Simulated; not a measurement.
Problem. Species: Rn+. Configuration: [Hg] 6p5. Method: Dirac Kohn-Sham, PBE, spin-unpolarised, spherical densities, finite nucleus; open shells are shared between the two j in proportion to 2j + 1; Fermi nuclear charge, rms radius 5.6915 fm; computed with a radial shooting solver on a logarithmic mesh with Libxc functionals. Some entries of the table are withheld. Estimate them.

orbital,occ.,eigenvalue (hartree),<r^2> (bohr^2),<r> (bohr)
1s1/2,2,-3614.832,0.0003154,0.01505
2s1/2,2,-657.9412,0.004698,0.06253
2p1/2,2,-633.3923,0.003278,0.05103
2p3/2,4,-532.3157,0.004452,0.06045
3s1/2,2,-161.5928,0.03039,0.1626
3p1/2,2,-150.3732,0.02747,0.1532
3p3/2,4,-127.5129,0.03371,0.1703
3d3/2,4,-109.1690,0.02553,0.1475
3d5/2,6,-104.3824,0.02721,0.1526
4s1/2,2,(1),0.1436,0.3565
4p1/2,2,-33.81414,0.1446,0.3563
4p3/2,4,-28.06831,0.1742,0.3915
4d3/2,4,-20.00809,0.1777,0.3924
4d5/2,6,-18.93744,0.1875,0.4034
4f5/2,6,-8.41735,0.1937,0.4044
4f7/2,8,-8.15860,0.1992,0.4102
5s1/2,2,-7.71492,0.6632,0.7698
5p1/2,2,-5.91561,0.7406,(2)
5p3/2,4,-4.71492,0.9017,(3)
5d3/2,4,-2.13058,1.277,1.057
5d5/2,6,-1.96791,1.363,1.091
6s1/2,2,-1.12349,3.804,1.841
6p1/2,1.66667,-0.69226,5.233,2.150
6p3/2,3.33333,-0.54684,6.725,2.436

Solution. 
(1) 4s1/2 eigenvalue (hartree): -38.77518
(2) 5p1/2 <r> (bohr): 0.8115
(3) 5p3/2 <r> (bohr): 0.8954

Run time: the run behind this took 0.16 s on one thread (processor not recorded).
